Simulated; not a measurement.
All-electron atom: Sn I in [Kr] 4d9.5 5s1 5p3.5 (fractional occupations, a model configuration). Calculated with a radial shooting solver on a logarithmic mesh with Libxc functionals: scalar-relativistic Kohn-Sham, SCAN, spin-polarised, spherical densities, finite nucleus; open shells are filled with parallel spins first (spin-orbit coupling, left out, can overturn this in heavy ions); meta-GGA in the generalised Kohn-Sham scheme; Fermi nuclear charge, rms radius 4.6519 fm.

Unscreened Slater integrals over Kohn-Sham orbitals (cm^-1). They are taken over the spin-up orbitals.

F0(5p,5p): 68710
F2(5p,5p): 36497
F0(5p,5s): 75574
G1(5p,5s): 48831
F0(5p,4d): 87151
F2(5p,4d): 22340
G1(5p,4d): 7737.1
G3(5p,4d): 6718.5
F0(5p,4p): 88677
F2(5p,4p): 17734
G0(5p,4p): 3264.0
G2(5p,4p): 4141.6
F0(5s,5s): 85558
F0(5s,4d): 105350
G2(5s,4d): 14072
F0(5s,4p): 107960
G1(5s,4p): 6670.7
F0(4d,4d): 183090
F2(4d,4d): 91724
F4(4d,4d): 60347
F0(4d,4p): 200460
F2(4d,4p): 100550
G1(4d,4p): 127480
G3(4d,4p): 78449
F0(4p,4p): 223470
F2(4p,4p): 117470

Derived for the open shells (J is the average intra-shell exchange parameter used in DFT+U). 4d: Racah B = F2/49 - 5 F4/441 = 1188 cm^-1, C = 35 F4/441 = 4789 cm^-1, C/B = 4.03, F4/F2 = 0.658, J = (F2 + F4)/14 = 10860 cm^-1. 5p: J = F2/5 = 7299 cm^-1.

Time and hardware: the run behind this took 0.31 s on one thread (processor not recorded).
